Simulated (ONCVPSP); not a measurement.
Before and after: ONCV potential for polonium (Po)

ONCVPSP 4.0.1 input, shortened (lines: element, Z, core and valence counts, functional; n l f; lmax; l rc ep ncon nbas qcut; lloc lpopt rc5 dvloc0; l nproj debl; icmod fcfact rcfact), PBE, scalar-relativistic:

```
  Po 84.00   12    3        4      upf
    1    0    2.00
    2    0    2.00
    2    1    6.00
    3    0    2.00
    3    1    6.00
    3    2   10.00
    4    0    2.00
    4    1    6.00
    4    2   10.00
    4    3   14.00
    5    0    2.00
    5    1    6.00
    5    2   10.00
    6    0    2.00
    6    1    4.00
    3
    0    1.95    0.00    4    8    3.40
    1    2.00    0.00    4    7    4.70
    2    1.50    0.00    5    9   11.90
    3    1.85    0.42    4    8    6.00
    4    1    1.15    3.00
    0    2    2.00
    1    2    0.50
    2    2    3.30
    3    2    0.40
    0    0.00    0.00
```

Change: d: nbas 8.

Cutoffs: the cutoffs (Ha) at which the residual kinetic energy of the hardest occupied pseudo-wave falls to 1 and 0.1 mHa per electron; they do not see the model core or the augmentation charge, which bear on the density cutoff. Errors are all-electron minus pseudo energies relative to the spin-unpolarised reference configuration.

Task: How do hardness, ghosts and transferability respond?

Result: The potential gets harder (31 Ha and 51 Ha → 39 Ha and 53 Ha); both files keep a bound ghost (p, s); the errors of the 4 common tests hardly move.

| quantity | base | changed |
| --- | --- | --- |
| cutoff, loose | 31 Ha | 39 Ha |
| cutoff, tight | 51 Ha | 53 Ha |
| loose cutoff by channel | s 21 Ha, p 6.5 Ha, d 31 Ha | s 21 Ha, p 6.5 Ha, d 39 Ha |
| bound ghosts | s, p | s, p |
| GHOST(+) flags under 300 eV | none | none |
| error for 5d10 6s2 6p3, meV [ΔE 9.21 eV] | -4.7 | -4.7 |
| error for 5d10 6s2 6p2, meV [ΔE 26.21 eV] | -14 | -14 |
| error for 5d10 6s2 6p1, meV [ΔE 51.71 eV] | -23 | -23 |
| error for 5d10 6s2 6p0, meV [ΔE 86.31 eV] | -21 | -21 |
| s: phases at 1.97 bohr within 0.05 rad from the reference energy up to (Ha; the scan ends near 5) | n/a | n/a |
| p: phases at 2.03 bohr within 0.05 rad from the reference energy up to (Ha; the scan ends near 5) | 4.1 | 4.1 |
| d: phases at 1.53 bohr within 0.05 rad from the reference energy up to (Ha; the scan ends near 5) | to the end of the scan | to the end of the scan |
| f: phases at 1.88 bohr within 0.05 rad from the reference energy up to (Ha; the scan ends near 5) | 3.8 | 3.8 |

 A true bound ghost makes a file unfit for plane-wave use even where its test errors are small: the radial tests pick states by their node count and pass the ghost by.

The phases are scanned on a grid, which can step over a narrow ghost, so a range of agreement may be shorter than given.

Run times: of two timed runs behind this, the shorter took 6 s of wall time and the longer 6.2 s, on one thread (processor not recorded).
